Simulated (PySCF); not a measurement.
Species: C₉H₁₂.
Z-matrix (Å and degrees, GFN2-xTB geometry), rows numbered from 1:
```
C 
C   1  1.4976
C   1  1.5002  2   60.06
C   3  1.4903  1  119.80  2  -109.32
C   4  1.5431  3  121.01  1   -79.50
C   5  1.5147  4   85.70  3   153.57
C   6  1.5190  5  106.98  4    37.47
C   7  1.5148  6  106.98  5    -0.01
C   6  1.4993  5   92.18  4   -21.31
H   1  1.0792  2  118.58  3   108.35
H   1  1.0792  2  118.04  3  -107.56
H   2  1.0792  1  118.57  3  -108.34
H   2  1.0792  1  118.05  3   107.57
H   3  1.0848  1  117.10  2   107.14
H   5  1.0910  4  117.00  3   -86.91
H   5  1.0887  4  112.30  3    41.46
H   6  1.0772  5  126.72  4  -164.91
H   7  1.0773  6  122.29  9  -118.81
H   8  1.0909  4  117.01  3    86.85
H   8  1.0886  4  112.30  3   -41.49
H   9  1.0724  4  133.68  3     0.05
```

NICS is the negative of the GIAO shielding at a point without a nucleus: at the ring centre (0) and 1 Å above and below it (1); zz is the component along the ring normal. Level: GIAO PBE0/pcSseg-1 (PySCF, non-relativistic, gas phase) on the GFN2-xTB geometry, one conformer.

Ring bond lengths (Å), with Mayer bond orders in brackets: C1–C2 1.498 (0.98), C2–C3 1.500 (0.96), C3–C1 1.500 (0.96); C4–C5 1.543 (0.97), C5–C6 1.515 (0.97), C6–C9 1.499 (0.89), C9–C4 1.561 (0.88); C4–C8 1.543 (0.97), C8–C7 1.515 (0.97), C7–C9 1.499 (0.89), C9–C4 1.561 (0.88); C6–C7 1.519 (0.93), C7–C9 1.499 (0.89), C9–C6 1.499 (0.89).

Give the NICS values of each ring in ppm.

```json
{"ring": "C1–C2–C3", "type": "3-membered carbocycle; formal bonds all single", "NICS(0)": "-43.9", "NICS(1), two faces": "-9.4 / -8.7", "NICS(1)zz, two faces": "-23.1 / -24.4", "rms pucker (Å)": "0.00", "centre to ring atoms, mean (Å)": "0.87"}
{"ring": "C4–C5–C6–C9", "type": "4-membered carbocycle; formal bonds all single", "NICS(0)": "-8.8", "NICS(1), two faces": "-10.8 / -1.0", "NICS(1)zz, two faces": "-6.8 / 2.8", "rms pucker (Å)": "0.14", "centre to ring atoms, mean (Å)": "1.07"}
{"ring": "C4–C8–C7–C9", "type": "4-membered carbocycle; formal bonds all single", "NICS(0)": "-8.8", "NICS(1), two faces": "-10.8 / -1.0", "NICS(1)zz, two faces": "-6.8 / 2.8", "rms pucker (Å)": "0.14", "centre to ring atoms, mean (Å)": "1.07"}
{"ring": "C6–C7–C9", "type": "3-membered carbocycle; formal bonds all single", "NICS(0)": "-40.8", "NICS(1), two faces": "-8.8 / -9.9", "NICS(1)zz, two faces": "-30.2 / -28.1", "rms pucker (Å)": "0.00", "centre to ring atoms, mean (Å)": "0.87"}
```

What can be read from them?

- C1–C2–C3: mean NICS(1)zz -23.8 ppm, shielded. C1, C2, C3 have four or more neighbours; no verdict on aromaticity is drawn. NICS(0) lies 35 ppm below the mean NICS(1).
- C4–C5–C6–C9: mean NICS(1)zz -2.0 ppm, near zero. C4, C5, C6, C9 have four or more neighbours, so the value isn't read as a sign of a π ring current. The two faces differ by 9.6 ppm, so no symmetry operation interchanges them.
- C4–C8–C7–C9: mean NICS(1)zz -2.0 ppm, near zero. C4, C7, C8, C9 have four or more neighbours; no verdict on aromaticity is drawn. The two faces differ by 9.6 ppm, so no symmetry operation interchanges them.
- C6–C7–C9: mean NICS(1)zz -29.2 ppm, shielded. C6, C7, C9 have four or more neighbours, and the NICS criterion for π rings isn't applied. NICS(0) lies 31 ppm below the mean NICS(1).

What is the mean of the two in-plane components of NICS at the first NICS(1) probe listed for ring C6–C7–C9, 1 Å off the ring?

The isotropic value is a third of the trace: (3 × -8.8 − (-30.2))/2 = 1.9 ppm.

Give the inner angles of the rings and the Hirshfeld charges of the ring atoms.

- C1–C2–C3: C1 60.1° (-0.093 e), C2 60.1° (-0.093 e), C3 59.9° (-0.041 e); sum 180.0° against 180° for a flat convex ring.
- C4–C5–C6–C9: C4 88.8° (+0.031 e), C5 85.7° (-0.078 e), C6 92.2° (-0.049 e), C9 85.6° (-0.053 e); sum 352.2° against 360° for a flat convex ring.
- C4–C8–C7–C9: C4 88.8° (+0.031 e), C8 85.7° (-0.077 e), C7 92.2° (-0.049 e), C9 85.6° (-0.053 e); sum 352.2° against 360° for a flat convex ring.
- C6–C7–C9: C6 59.6° (-0.049 e), C7 59.6° (-0.049 e), C9 60.9° (-0.053 e); sum 180.0° against 180° for a flat convex ring.

How shielded are the nuclei of the rings and their hydrogens (means over atoms taken as equivalent)?

```csv
atoms,environment,σ isotropic (ppm)
C1 (×2),three-membered-ring carbon,184.0
C3,three-membered-ring carbon,170.1
C4,sp3 carbon at a ring junction,132.9
C5 (×2),four-membered-ring carbon,145.5
C6 (×2),sp3 carbon at a ring junction,170.3
C9,sp3 carbon at a ring junction,156.5
H10 (×2),methylene hydrogen,31.36
H11 (×2),methylene hydrogen,31.53
H14,methine hydrogen,31.03
H15 (×2),methylene hydrogen,29.90
H16 (×2),methylene hydrogen,29.42
H17 (×2),methine hydrogen,30.15
H21,methine hydrogen,29.36
```

Time: 41 s of wall time; peak memory 1.0 GiB. Hardware: one thread, Arm Neoverse V1 (aarch64), no GPU, shared host with 32 logical CPUs at a one-minute load of 17. This is the whole shielding run at PBE0/pcSseg-1, SCF included.
